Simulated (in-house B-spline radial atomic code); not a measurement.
**Fr³⁴⁺: [Kr] 4d10 (4f5/2)6 (4f7/2)1**

Method: Dirac-Hartree-Fock, average of the jj configuration, Fermi nucleus of rms radius 5.6951 fm. Calculated with a B-spline radial code for spherical atoms.

Effective charges: Z_r = [3n² - l(l+1)]/(2<r>) from the radius, Z_e = n√(-2ε) from the energy, and Slater's rules. Values are occupation-weighted means over j. An effective charge above Z reflects the relativistic contraction of the inner shells.

| shell | electrons | ε (eV) | <r> (bohr) | Z_r | Z_e | Slater |
| --- | --- | --- | --- | --- | --- | --- |
| 1s | 2 | -103060 | 0.0148 | 101.34 | 87.03 | 86.70 |
| 2s | 2 | -20005 | 0.06145 | 97.64 | 76.69 | 82.85 |
| 2p | 6 | -17329 | 0.05651 | 88.47 | 71.38 | 82.85 |
| 3s | 2 | -5911.5 | 0.1592 | 84.82 | 62.53 | 75.75 |
| 3p | 6 | -5132.3 | 0.1614 | 77.47 | 58.27 | 75.75 |
| 3d | 10 | -4298.6 | 0.1476 | 71.12 | 53.32 | 65.85 |
| 4s | 2 | -2294.5 | 0.3391 | 70.77 | 51.94 | 59.25 |
| 4p | 6 | -2020.7 | 0.3562 | 64.57 | 48.75 | 59.25 |
| 4d | 10 | -1695.5 | 0.3645 | 57.61 | 44.65 | 47.85 |
| 4f | 7 | -1390 | 0.3459 | 52.05 | 40.43 | 38.90 |

The least bound orbital is 4f7/2 at -1376 eV, while the most diffuse is 4d5/2 (<r> = 0.3684 bohr against 0.3496 bohr): energy order and size order differ.

For the 1s electron the small component carries 11.2 % of the norm, the zero-frequency Breit interaction raises the level by 420 eV, self-energy by 280.2 eV, and vacuum polarisation lowers it by 64.53 eV.

Cost: the calculation behind this took 0.66 s of wall time on one thread (processor not recorded).
